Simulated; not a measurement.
Question: The mean radii <r> (bohr) of the occupied orbitals of an atom or ion are listed with their occupations. All-electron calculation, scalar-relativistic Kohn-Sham, AM05, spin-unpolarised, spherical densities, finite nucleus; Fermi nuclear charge, rms radius of each element as measured or else 0.836 A^(1/3) + 0.57 fm. Program: a radial shooting solver on a logarithmic mesh with Libxc functionals.

orbital  occ.      <r>
1s          2  0.01281
2s          2  0.05374
2p          6  0.05066
3s          2   0.1388
3p          6   0.1439
3d         10   0.1312
4s          2   0.2991
4p          6   0.3239
4d         10   0.3352
4f         14   0.3275
5s          2   0.6133
5p          6   0.6928
5d         10   0.8066
6s          2    1.357
6p          6    1.698
5f          8    1.268

Name the element and its charge.

Answer: Z = 96, curium, charge +2: Cm2+ in [Rn] 5f8. The 1s radius gives Z: for a bare nucleus <r> = (2 gamma + 1)/(2Z) with gamma = sqrt(1 - (Z/c)^2), 0.01264 bohr for Z = 96, and screening makes it slightly larger (0.01281 here). The occupations add up to 94, and the charge is Z minus that.

The run behind this took 0.21 s (wall time) on one thread (processor not recorded).
